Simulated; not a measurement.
Reactions of GeH$_{8}$OSi$_{2}$, SMILES `O[SiH2][SiH2][GeH3]`.

Isolated molecules relaxed with PBE0-D4/def2-TZVP; ΔE leaves out vibrations. CBS: MP2 limit from def2 TZ/QZ plus the TZ coupled-cluster correction, frozen cores. This one scheme is used for every species, atoms too. DFT in def2-TZVPP. Open shells (•) are unrestricted, without spin–orbit coupling. Spin–orbit coupling would lower the free atoms: a little for O, Si; clearly for Ge. Bonds to Br, Ge are less sure, by a few kJ/mol each and by 10 to 20 or more in all where they break to atoms, as the def2 sets lack core-valence functions. Scalar relativity is left out up to krypton. Each species was taken in one conformer, which may not be the lowest.

```
                                                                    reaction  CCSD(T)/CBS(def2) (kJ/mol)
                              `O[SiH2][SiH2][GeH3]` → `O[SiH]([SiH3])[GeH3]`                           ?
         `O[SiH2][SiH2][GeH3]` + `OCBCl` → `ClBC[O][GeH3]` + `O[SiH2][SiH3]`                           ?
       `O[SiH2][SiH2][GeH3]` + `N=C(N)S` → `N=C(S)N[SiH2]O` + `[SiH3][GeH3]`                         -61
                             `O[SiH2][SiH2][GeH3]` → Ge• + 8 H• + O• + 2 Si•                        3616
                  `O[SiH2][SiH2][GeH3]` + HCl → `Cl[SiH2][SiH2][GeH3]` + H₂O                         -16
                           `O[SiH2][SiH2][GeH3]` → `O[SiH]` + `[SiH3][GeH3]`                           ?
     `O[SiH2][SiH2][GeH3]` + `[SiH3]Br` → `O[SiH2][SiH2]Br` + `[SiH3][GeH3]`                           3
`O[SiH2][SiH2][GeH3]` + `CB1O[SiH2]1` → `CB1O[SiH]1[GeH3]` + `O[SiH2][SiH3]`                           5
                     `O[SiH2][SiH2][GeH3]` + H₂ → `[SiH3][GeH3]` + `O[SiH3]`                         -17
                 `O[SiH2][SiH2][GeH3]` + `O=CO` → `O=CO[SiH2][SiH2]O` + GeH₄                         -65
```

**Question.** Fill in the missing values. (An estimate is asked.)

**Answer.** The program gave: `O[SiH2][SiH2][GeH3]` → `O[SiH]([SiH3])[GeH3]`: +7.9 kJ/mol; `O[SiH2][SiH2][GeH3]` + `OCBCl` → `ClBC[O][GeH3]` + `O[SiH2][SiH3]`: +13.3 kJ/mol; `O[SiH2][SiH2][GeH3]` → `O[SiH]` + `[SiH3][GeH3]`: +183.8 kJ/mol.

Largest T1 diagnostic: 0.016, for `O=CO`.

Wall-clock times of runs on species here (2 to 12 atoms): PBE0-D4/def2-TZVPP single point (21 runs), 0.05 to 4.4 s each on 2 to 4 threads, plus one NVIDIA H100 GPU for 2 of the runs; CCSD(T)/def2-TZVPP single point (21 runs), 0.1 s to 5.1 min each on 2 to 4 threads, plus one NVIDIA H100 GPU for 3 of the runs; PBE0-D4/def2-TZVP relaxation (21 runs), 0.15 to 70 s each on 2 to 4 threads, plus one NVIDIA H100 GPU for 2 of the runs; PBE0-D4/def2-TZVP vibrational analysis (14 runs), 0.15 s to 2 min each on 2 to 4 threads. They ran on various AMD EPYC, Arm Neoverse and Intel Xeon processors (where recorded). Some hosts and some GPUs were shared, so the times are rough. The program was a development build.
